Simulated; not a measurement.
`[OH][Sn]([OH])([Cl])[Cl]` → `[Cl][Sn][Cl]` + hydrogen peroxide at 298.15 K and 1 bar (stannylene formation by 1,1-elimination).

Program: an electronic-structure code. Geometries: PBE0-D4/def2-TZVP. ΔE: electronic, gas phase. CBS: MP2 limit from def2 TZ/QZ plus the TZ coupled-cluster correction, frozen cores. This one scheme is used for every species. Elements past krypton have def2 core potentials. For Sn outer-core shells are correlated without core-valence functions, which leaves a few kJ/mol of doubt a bond. One conformer a species, not always the lowest.

```csv
species,CCSD(T)/CBS energy (Eh),H − E (kJ/mol),S (J/(mol·K))
`[OH][Sn]([OH])([Cl])[Cl]`,-1285.27027,100.1,393.4
`[Cl][Sn][Cl]`,-1133.69328,18.5,305.8
`OO`,-151.44260,81.6,226.7
```

H − E and S are ideal-gas, rigid-rotor, harmonic terms from PBE0-D4/def2-TZVP, for one conformer and one mirror image of each species. 1 Eh = 2625.50 kJ/mol, R = 8.31446 J/(mol·K).

**Question.** By hand: ΔE, ΔH, ΔS and ΔG.

**Answer.** ΔE = (-1133.69328) + (-151.44260) − (-1285.27027) = 0.13439 Eh = 352.8 kJ/mol. Δ(H − E) = 18.5 + 81.6 − 100.1 = 0.0, so ΔH = 352.8 kJ/mol. ΔS = 305.8 + 226.7 − 393.4 = 139.1 J/(mol·K). ΔG = 352.8 − 298.15 × (139.1)/1000 = 311.3 kJ/mol.

**Question.** By hand: the equilibrium constant, and the temperature at which ΔG would vanish if ΔH and ΔS stayed fixed.

**Answer.** log₁₀ K = −ΔG/(RT ln 10) = -54.5. ΔG = 0 at ΔH/ΔS = 2536 K, far beyond where these terms or the molecules hold.

The number of gas molecules changes by +1, which sets the sign of ΔS. A doubt of 5 kJ/mol in ΔE shifts log₁₀ K by 0.9 here. Other conformers and mirror images would add mixing entropy, several J/(mol·K) or more a flexible species. These are equilibria of isolated gas molecules and say nothing of rates. Largest T1 diagnostic: 0.014 (customary marks: 0.02 for closed shells, 0.045 for open ones).

Wall-clock times of runs on species here (3 to 7 atoms): PBE0-D4/def2-TZVP relaxation (3 runs), 7.5 to 40 s each; PBE0-D4/def2-TZVP vibrational analysis (3 runs), 4 to 66 s each. They ran on 2 to 4 threads of Intel Xeon Platinum 8488C (where recorded). Some hosts were shared with other jobs. The program was a development build.
